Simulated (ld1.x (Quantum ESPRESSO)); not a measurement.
**Debugging a pseudopotential input (protactinium (Pa), ld1.x (Quantum ESPRESSO) 7.5)**

Command:

```bash
ld1.x < Pa.in > Pa.out
```

Input:

```
&input
   title='Pa', zed=91., rel=1, dft='WC', iswitch=3,
   config='[Kr] 5f2 6d2 7s1 7p0',
   nld=4, rlderiv=4.35, eminld=-2.0, emaxld=5.0, deld=0.02
 /
 &inputp
   pseudotype=1, tm=.true., lloc=1,
   nlcc=.true., rcore=1.40,
   file_pseudopw='Pa.pp', file_wfcaegen='ae.wfc', file_wfcncgen='nc.wfc'
 /
4
7S  1  0   1.00   0.00  2.60  2.60  0.0
6D  3  2   2.00   0.00  3.85  3.85  0.0
5F  4  3   2.00   0.00  1.90  1.90  0.0
7P  2  1   0.00   0.00  4.00  4.00  0.0
 &test
   configts(1)='5f2 6d2 7s1 7p0'
 /
```

This is an input that runs to its end, with one change: core typed as [Kr] in place of [Rn].

Question: How does the run end?

Answer: The program runs through. The occupied levels of the test differ from the all-electron ones by at most 0.00000 Ry (unchanged input: 0.00000 Ry). The valence charge becomes 55 in place of 5, so this is not the intended potential. All-electron levels move: 5f -119.872 Ry (was -0.115), 6d -85.866 Ry (was -0.141), 7s -68.527 Ry (was -0.284).

```

     n l     nl             e AE (Ry)        e PS (Ry)    De AE-PS (Ry)
     4 3     5F   1( 2.00)     -119.87214     -119.87215        0.00000
     3 2     6D   1( 2.00)      -85.86622      -85.86622        0.00000
     1 0     7S   1( 1.00)      -68.52734      -68.52734        0.00000
     2 1     7P   1( 0.00)      -64.69778      -64.69778        0.00000

     eps = 3.5E-16  iter =  4

     Etot =  -50242.169496 Ry,  -25121.084748 Ha, -683579.539998 eV
     Etotps =  -505.310786 Ry,    -252.655393 Ha,   -6875.103482 eV

     Ekin =     124.065894 Ry,      62.032947 Ha,    1688.002475 eV
     Encl =    -403.150068 Ry,    -201.575034 Ha,   -5485.136104 eV
     Ehrt =      27.543564 Ry,      13.771782 Ha,     374.749274 eV
     Ecxc =      -7.516512 Ry,      -3.758256 Ha,    -102.267354 eV
     (Ecc =      -0.000000 Ry,      -0.000000 Ha,      -0.000000 eV)
     Epseu=    -246.253663 Ry,    -123.126832 Ha,   -3350.451774 eV

     ---------------------- End of pseudopotential test ----------------------
```

Timing: of two timed runs behind this, the shorter needed 0.54 s of wall time and the longer 2.9 s, on one thread (processor not recorded).
